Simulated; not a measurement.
Problem. Species: Pa V. Configuration: [Rn] 5f1 (the NIST ground configuration). Calculated with a radial shooting solver on a logarithmic mesh with Libxc functionals: scalar-relativistic Kohn-Sham, TASK exchange with Perdew-Wang LDA correlation, spin-polarised, spherical densities, finite nucleus; open shells are filled with parallel spins first (spin-orbit coupling, left out, can overturn this in heavy ions); meta-GGA in the generalised Kohn-Sham scheme; Fermi nuclear charge, rms radius 5.6995 fm. Some entries of the table are withheld. Estimate them.

orbital,occ.,eigenvalue (eV),<r^2> (bohr^2)
1s down,1,-113068.0,0.0002703
1s up,1,-113068.0,0.0002703
2s down,1,-21130.21,0.004045
2s up,1,-21130.21,0.004045
2p down,3,-17637.46,0.003595
2p up,3,-17637.46,0.003595
3s up,1,-5360.720,0.02591
3s down,1,-5360.586,0.02591
3p up,3,-4385.535,0.02766
3p down,3,-4385.394,0.02766
3d up,5,-3519.644,0.02303
3d down,5,-3519.535,0.02303
4s up,1,-1393.769,0.1201
4s down,1,-1393.687,0.1201
4p up,3,-1073.587,0.1398
4p down,3,-1073.521,0.1398
4d up,5,-744.2006,0.1529
4d down,5,-744.1268,0.1529
4f up,7,-392.6319,0.1540
4f down,7,-392.4981,0.1539
5s up,1,-340.1541,0.5230
5s down,1,-339.7503,0.5223
5p up,3,-240.9678,0.6642
5p down,3,-240.3733,0.6629
5d up,5,-134.0090,(1)
5d down,5,-133.1626,(2)
6s up,1,-84.2746,2.463
6s down,1,-83.2724,2.475
6p up,3,-58.1937,3.421
6p down,3,-57.3539,3.457
5f up,1,-37.3086,2.185

Solution. 
(1) 5d up <r^2> (bohr^2): 0.9309
(2) 5d down <r^2> (bohr^2): 0.9286

The run behind this took 0.32 s of wall time on one thread of Arm Neoverse V2. The host was shared, so the time is rough.
